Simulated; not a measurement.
All values below come from PBE0-D3(BJ)/def2-SVP // PBE-D3(BJ)/def2-SVP. Isolated molecules, 0 K electronic values unless said otherwise.

Reference species: As7Ga7H20 nanodot (neutral, multiplicity 1).

The HOMO is -6.79 eV and the HOMO–LUMO gap is 5.35 eV. The vertical ionisation energy (Delta-SCF) is 8.06 eV.

After one change: the HOMO decreases by 0.78 eV; the HOMO–LUMO gap rises by 2.34 eV; the vertical ionisation energy (Delta-SCF) rises by 0.87 eV.

Q: Name the change that produced these shifts. The new species is one of these.
(A) C7Si7H20 nanodot
(B) Al7As7H20 nanodot
(C) Ga7Sb7H20 nanodot
(D) Al7P7H20 nanodot

A: A, C7Si7H20 nanodot
